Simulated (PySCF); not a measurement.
A side-by-side comparison of computed properties.

First species: C4H3Cl.
SMILES: `C#CC(=C)Cl`

Second species: 1,1,1-trifluoropentane, C5H9F3.
Atom-mapped SMILES: `[CH3:1][CH2:2][CH2:3][CH2:4][C:5]([F:6])([F:7])[F:8]` (hydrogens: H9, H10, H11 on C1; H12, H13 on C2; H14, H15 on C3; H16, H17 on C4)

Cartesian coordinates in Å at the GFN2-xTB level; atoms count from 1:
```
atom  x, y, z in Å
C1    -2.536   -0.277    0.199
C2    -1.280    0.576    0.067
C3    -0.024   -0.290    0.000
C4     1.239    0.565   -0.107
C5     2.480   -0.299   -0.167
F6     3.603    0.435   -0.251
F7     2.621   -1.079    0.916
F8     2.486   -1.121   -1.228
H9    -2.494   -0.881    1.101
H10   -2.635   -0.942   -0.656
H11   -3.421    0.353    0.249
H12   -1.348    1.187   -0.835
H13   -1.208    1.252    0.922
H14   -0.085   -0.953   -0.865
H15    0.037   -0.912    0.896
H16    1.220    1.176   -1.011
H17    1.339    1.221    0.760
```

Levels: PBE0/def2-SVPD for dipole moment, HOMO energy, LUMO energy, HOMO–LUMO gap, static isotropic polarisability and electronic spatial extent ⟨r²⟩ about the centre of nuclear charge; TDDFT PBE0/def2-SVPD for lowest singlet excitation; TDA PBE0/def2-SVPD for lowest triplet excitation (Tamm–Dancoff); GFN2-xTB for rotational constant A and rotational constant C. Geometries: GFN2-xTB. Each species is one conformer at its optimised geometry, gas phase, non-relativistic unless stated. Electronic properties by PySCF.

The conformers computed, where there is a choice (atom-mapped SMILES and torsion angles):
- `[CH3:1][CH2:2][CH2:3][CH2:4][C:5]([F:6])([F:7])[F:8]`: C1–C2–C3–C4 -179°, C2–C3–C4–C5 180°, C3–C4–C5–F6 180°

Values for the first species:

```
Dipole moment                                                     : 1.52 D
HOMO energy                                                       : -7.43 eV
LUMO energy                                                       : -1.39 eV
HOMO–LUMO gap                                                     : 6.04 eV
Lowest singlet excitation                                         : 5.39 eV
Lowest triplet excitation (Tamm–Dancoff)                          : 3.31 eV
Static isotropic polarisability                                   : 62.4 au
Electronic spatial extent ⟨r²⟩ about the centre of nuclear charge : 533 bohr²
Rotational constant A                                             : 6.772 GHz
Rotational constant C                                             : 2.163 GHz
```

**Question.** Estimate the same properties for the second species, and the change in each.

**Answer.** 
| property | first | second | second less first |
| --- | --- | --- | --- |
| dipole moment | 1.52 D | 2.71 D | +1.19 D |
| HOMO energy | -7.43 eV | -9.62 eV | -2.19 eV |
| LUMO energy | -1.39 eV | 0.60 eV | +1.99 eV |
| HOMO–LUMO gap | 6.04 eV | 10.22 eV | +4.18 eV |
| lowest singlet excitation | 5.39 eV | 8.95 eV | +3.56 eV |
| lowest triplet excitation (Tamm–Dancoff) | 3.31 eV | 8.68 eV | +5.37 eV |
| static isotropic polarisability | 62.4 au | 64.5 au | +2.1 au |
| electronic spatial extent ⟨r²⟩ about the centre of nuclear charge | 533 bohr² | 1367 bohr² | +834 bohr² |
| rotational constant A | 6.772 GHz | 4.585 GHz | -2.187 GHz |
| rotational constant C | 2.163 GHz | 0.857 GHz | -1.306 GHz |

On the first: The polarisability is 9.24 Å³ as a volume (1 au = 0.148185 Å³), or 1.42 au for each of the 44 electrons. S1 lies 0.65 eV below the HOMO–LUMO gap; its leading configuration is HOMO−1→LUMO, weight 0.88.

On the second: The 8 singlets span 8.95 to 9.94 eV, and their oscillator strengths add up to 0.22. No computed singlet falls in the visible range (750 to 380 nm, 1.65 to 3.26 eV); S1 lies 5.69 eV above its blue end.

Time and hardware: of two timed runs behind this (TDDFT PBE0/def2-SVPD; inputs of 8 to 17 atoms), the shorter needed 7 s of wall time and the longer 63 s, on one thread of Arm Neoverse V1 (where recorded). Some hosts were shared with other jobs, which can slow a run.
